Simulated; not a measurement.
Values are calculated unless marked as measured or tabulated.
Exchange energies: the exact (Fock) value of the Kohn-Sham orbitals and density-functional approximations, as 100 (|E| - |E exact|)/|E exact|, negative where the magnitude is too small. Species: Og [Rn] 5f14 6d10 7s2 7p6; Bi76+ [He] 2s2 2p3; Ga21+ [Ne]; Eu [Xe] 4f7 6s2; Al2+ [Ne] 3s1. Level of theory: non-relativistic Kohn-Sham, PBE, spin-polarised, spherical densities, point nucleus (a radial shooting solver on a logarithmic mesh with Libxc functionals). Every spin shell is full or empty, so the densities are truly spherical. Functionals are evaluated on that one density, not self-consistently.

functional             Og     Bi76+     Ga21+        Eu      Al2+
exact (hartree)  -645.760  -104.231  -48.9687  -230.294  -17.6533
LDA                 -3.22     -9.44     -8.24     -4.20     -8.50
B88                 +0.01     -0.31     -0.33     +0.20     +0.06
RPBE                -0.28     -0.16     -0.38     -0.08     +0.15
PW86                -0.54     +0.05     -0.08     -0.14     +0.64
OPTX                +2.29     +0.02     -0.02     +1.68     +0.03
WC                  -0.56     -2.27     -1.95     -0.59     -1.69
G96                 +0.45     -0.09     -0.09     +0.55     +0.14
EV93                -0.64     +1.76     +0.78     -0.27     +1.66
revTPSS             -0.90     -0.58     -0.82     -0.79     -0.28
r2SCAN              -0.30     -0.23     -0.03     -0.04     +0.11
TASK                -1.61     -2.51     -2.21     -1.99     -2.76
MVS                 -0.02     -0.48     -0.30     +0.15     -0.15

Timing: 5 timed runs behind this took 0.13 to 0.55 s of wall time each (median 0.18 s), on one thread (processor not recorded).
